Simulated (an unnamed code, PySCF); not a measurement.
Vertical ionisation energy to the doublet of fluorocarbons and fluorinated organics, in eV, species as SMILES. Conventions: open shells spin-unrestricted; 6-31G* and kin with 6d, 5d where marked; non-relativistic; each state is the SCF solution reached for its charge and spin; no dispersion term unless named; no spin-orbit coupling. Ab initio and DFT rows: single points at B3LYP-D3(BJ) geometries (unnamed code).

wB97M-V/def2-TZVPD (unnamed code) is a level with limits of its own, not a measurement.

The rows were drawn at random among computed neutral closed-shell members with both values; the withheld row is one of them. Species whose geometry shows other bonds than their SMILES are left out. No case is left out for the size of its miss. Left out are saddle points of the reference geometry, anions that the best level run finds unbound, excited spin states, species near biochemistry, 298 K rows of species without real B3LYP wavenumbers, cases with under five habitual levels, runs that failed or that the program found above a lower state of the same kind, table entries that another table contradicts, and a share of species set aside by lot. Sets whose x spans too little, or whose line has r² under 0.6, are not shown.

```
case                                                                  M06-2X/6-31G* (5d) (PySCF) (x)  wB97M-V/def2-TZVPD (unnamed code) (y)
--------------------------------------------------------------------  ------------------------------  -------------------------------
FCC(F)(F)F [1,1,1,2-tetrafluoroethane]                                                         13.27                            13.36
O=C[C@@H]1C[C@H]1F [trans-(1S,2R)-2-fluorocyclopropane-1-carbaldehyde]                         10.01                            10.08
O=CC(F)(F)F [2,2,2-trifluoroacetaldehyde]                                                      11.50                            11.54
O1C(C=C1)(F)F [2,2-difluorooxete]                                                               9.97                            10.01
F/C=C/F                                                                                        10.23                            10.33
CCF                                                                                            12.27                            12.27
```

**Question.** Fit y = a + b·x by least squares, and use it to estimate the value at wB97M-V/def2-TZVPD (unnamed code) for CCCF, where M06-2X/6-31G* (5d) (PySCF) gives 11.83 eV.

**Answer.** Means: x 11.2083, y 11.2650. Sums about the means: Sxx 9.3893, Sxy 9.3552. Slope b = Sxy/Sxx = 0.9964, intercept a = mean y - b·mean x = 0.097; the rows scatter about the line by 0.034 (root mean square), r² = 1.00. A constant shift, the mean of y - x, would give 11.89 eV. Prediction for CCCF: 11.88 eV. The value at wB97M-V/def2-TZVPD (unnamed code) is 11.88 eV, so the fit misses by +0.00 eV, against -0.05 eV without it. The fit is meant for species like these alone.
